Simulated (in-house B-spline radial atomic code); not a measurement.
Mt³⁺. Computed with a B-spline radial atomic code. Model: all-electron spherical atom, spin shells full or empty, radial basis limit, no spin-orbit coupling, Breit or QED, empty-state partial waves extrapolated as (l+1/2)^-4, RPA, G0W0 and static COHSEX of the highest shell as one setting changes (uncorrelated shells keep exact exchange).

Configuration taken from the isoelectronic series.

In a row where one electron alone is correlated, RPA and GW hold only self-correlation.

Without the two-electron picture change, core correlation of heavy ions comes too large.

Given: element Mt; charge 3; filled core Rn; hamiltonian one-electron scalar X2C; mean-field start Hartree-Fock; highest l of empty states 9; nuclear rms radius 6.0196 fm; highest mean-field shell 7s up.

Shell: 5f 7 7, 6d 5 0, 7s 1 0 (electrons up and down).

```tsv
lowest nl shells left uncorrelated	RPA correlation energy (hartree)	G0W0 level (eV)	G0W0 minus most complete (meV)	COHSEX level (eV)
0	-9.7875	-41.015	0	-42.364
1	-9.3747	-41.015	0.1	-42.364
2	-9.1248	-41.016	-0.4	-42.365
3	-8.4308	-41.015	0.5	-42.363
4	?	?	?	?
5	-7.5686	-41.016	-0.8	-42.368
6	-6.4587	-41.011	4.5	-42.359
7	-6.2712	-41.018	-2.9	-42.376
8	-5.6988	-41.017	-2	-42.379
9	-4.6841	-41.004	11.2	-42.359
10	?	?	?	?
11	-3.074	-40.974	41.3	-42.328
12	-2.6059	-40.977	38	-42.346
13	-1.772	-40.948	67.6	-42.281
14	-1.6016	-41.003	12.2	-42.373
15	-1.0572	-40.92	95	-42.244
16	-0.1403	-40.506	508.9	-41.563
17	-0.0073013	-39.936	1079.4	-40.339
```

**Question.** What follows for lowest nl shells left uncorrelated = 10?

**Answer.** RPA correlation energy -3.2187 hartree; G0W0 level -40.959 eV; G0W0 minus most complete 56.5 meV; COHSEX level -42.294 eV.

**Question.** What follows for lowest nl shells left uncorrelated = 4?

**Answer.** RPA correlation energy -8.2223 hartree; G0W0 level -41.017 eV; G0W0 minus most complete -1.7 meV; COHSEX level -42.368 eV.

Cost: 18 timed runs behind this took 1.9 to 28 s of wall time each (median 14 s), on one thread of Arm Neoverse V1. The hosts were shared, so the times are rough.
